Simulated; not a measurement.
Gas-phase electronic energies from the program, PBE0-D4/def2-TZVP geometries. CCSD(T)/CBS adds triple-zeta CCSD(T) − MP2 to the extrapolated MP2 energy (def2 sets, frozen cores). DFT in def2-TZVPP. def2 core potentials past Kr. For Sn outer-core shells are correlated without core-valence functions, which leaves a few kJ/mol of doubt a bond.

Reaction (formal exchange of groups at the Sn–Al bond): `[CH3][SnH]([AlH2])[SiH3]` + `C=C(C)Cl` → `[CH3][SnH]([SiH3])[Cl]` + `C=[C](C)[AlH2]`

`[CH3][SnH]([AlH2])[SiH3]`:

Cartesian coordinates in Å:
```
C 0.880 1.307 -1.417
Sn 0.583 0.035 0.299
Al -0.782 1.187 2.265
Si -0.605 -2.098 -0.516
H 1.415 0.759 -2.192
H -0.084 1.632 -1.808
H 1.462 2.184 -1.133
H 2.138 -0.465 0.835
H -0.741 0.593 3.739
H -1.692 2.460 1.980
H -0.754 -3.083 0.590
H 0.149 -2.746 -1.624
H -1.968 -1.766 -1.019
```

`C=C(C)Cl`:

Z-matrix (Å, degrees):
```
C
C 1 1.486
H 1 1.093 2 110.6
H 1 1.093 2 110.6 3 118.7
H 1 1.091 2 110.3 3 -120.6
Cl 2 1.739 1 113.8 3 -59.3
C 2 1.323 1 126.4 3 120.7
H 7 1.081 2 122.1 1 180.0
H 7 1.083 2 119.5 1 -0.0
```

`[CH3][SnH]([SiH3])[Cl]`:

Cartesian coordinates in Å:
```
C -1.833 0.643 -0.445
Sn 0.297 0.709 -0.328
Si 1.436 -1.423 0.527
Cl 0.754 2.329 1.318
H -2.239 0.347 0.521
H -2.144 -0.074 -1.206
H -2.204 1.633 -0.707
H 0.980 1.347 -1.760
H 1.226 -2.529 -0.445
H 0.837 -1.802 1.833
H 2.891 -1.180 0.691
```

`C=[C](C)[AlH2]`:

Cartesian coordinates in Å:
```
C 1.249 0.532 -0.601
C 0.127 0.015 -0.087
C -0.399 -1.306 -0.566
Al -0.720 1.103 1.288
H 1.649 1.487 -0.269
H 1.820 0.024 -1.380
H -0.468 -2.027 0.255
H -1.412 -1.208 -0.968
H 0.234 -1.742 -1.347
H -0.014 2.474 1.670
H -2.065 0.647 2.004
```

```tsv
species	PBE-D4 energy (Eh)
`[CH3][SnH]([AlH2])[SiH3]`	-789.39679
`C=C(C)Cl`	-577.22298
`[CH3][SnH]([SiH3])[Cl]`	-1005.98911
`C=[C](C)[AlH2]`	-360.66482
```

Question: Work out ΔE.

Answer: ΔE = (-1005.98911) + (-360.66482) − (-789.39679) − (-577.22298) = -0.03416 Eh = -89.7 kJ/mol. CCSD(T)/CBS gives -106.0 kJ/mol.

Largest T1 diagnostic among the species: 0.012.

In def2-TZVPP, CCSD(T) changes the Hartree–Fock value by +25.0 kJ/mol (the triples alone add +2.9 kJ/mol) and MP2 changes it by +22.5 kJ/mol. Leaving LDA and LC-ωPBE aside and taking each functional with its dispersion term where it has one, the values, not all of them listed here, spread over 25.6 kJ/mol, from B97M-V to PBE-D4. LDA lies +10.7 kJ/mol from PBE without D4. From PBE to PBE0 (25 % exact exchange), in def2-TZVPP and without D4, ΔE moves by −5.8 kJ/mol.

Wall-clock times of runs on species here (9 to 13 atoms): PBE-D4/def2-TZVPP single point (4 runs), 1.3 to 3.2 s each; LC-wPBE/def2-TZVPP single point (3 runs), 1.2 to 3.9 s each; PBE0-D4/def2-TZVPP single point (4 runs), 1.3 to 4.3 s each; PBE0-D4/def2-TZVP relaxation (4 runs), 12 to 50 s each; PBE0-D4/def2-TZVP vibrational analysis (4 runs), 53 s to 3.9 min each; CCSD(T)/def2-TZVPP single point (4 runs), 31 s to 5.1 min each. They ran on 2 to 4 threads of Arm Neoverse V2 or Intel Xeon Platinum 8488C (where recorded). Some hosts were shared, and the program was a development build.
